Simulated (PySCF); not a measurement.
**LiAt, CCSD(T): how much the basis matters**

PySCF, RHF reference; singlet, unpaired electrons none; De to Li + At without counterpoise correction. Frozen cores follow the default of each basis and core potential.

| basis | relativity | functions | Re (Å) | ωe (cm⁻¹) | De (eV) | frozen orbitals |
| --- | --- | --- | --- | --- | --- | --- |
| cc-pVDZ/cc-pVDZ-PP | scalar-relativistic core potentials | 37 | 2.525 | 464 | 3.27 | 4 |
| def2-SVPD | scalar-relativistic core potentials | 47 | 2.529 | 443 | 3.31 | 4 |
| aug-cc-pVDZ/aug-cc-pVDZ-PP | scalar-relativistic core potentials | 55 | 2.513 | 443 | 3.38 | 4 |

Task: How does each smaller set differ from the one with most functions, aug-cc-pVDZ/aug-cc-pVDZ-PP?

Result: cc-pVDZ/cc-pVDZ-PP: +1.2 pm, +4.7 % in ωe, -0.11 eV in De; def2-SVPD: +1.6 pm, +0.0 % in ωe, -0.07 eV in De. All at CCSD(T); the set with most functions is neither the basis-set limit nor always the best.

Correlated steps freeze 4 core orbitals. Correlated levels converge slowly with the basis: in double zeta they bind strong bonds too weakly, by up to about 1 eV, and carry superposition errors of some tenths. These are scalar-relativistic numbers at best; spin–orbit coupling would shift them, the dissociation energy most. Where the molecule has an RHF reference, its open-shell atoms are computed with UHF.
